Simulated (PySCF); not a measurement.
C6H6O, SMILES C#CCC1=COC1.

Geometry: B3LYP-D3(BJ)/def2-SVP. This is a generated structure with no PubChem entry under its InChIKey; it may be hypothetical. One conformer was computed; it need not be the lowest.

Vertical ionisation energy (IE) and electron affinity (EA) in eV. Rows of orbital energies are one-electron estimates. Where ΔSCF, EOM or ADC give a negative EA the extra electron is unbound and the value depends on the basis.

```tsv
level	IE	EA
−ε(HOMO), −ε(LUMO), HF/def2-TZVP (PySCF)	9.19	-3.57
−ε(HOMO), −ε(LUMO), PBE/def2-TZVP (PySCF)	5.28	0.69
```
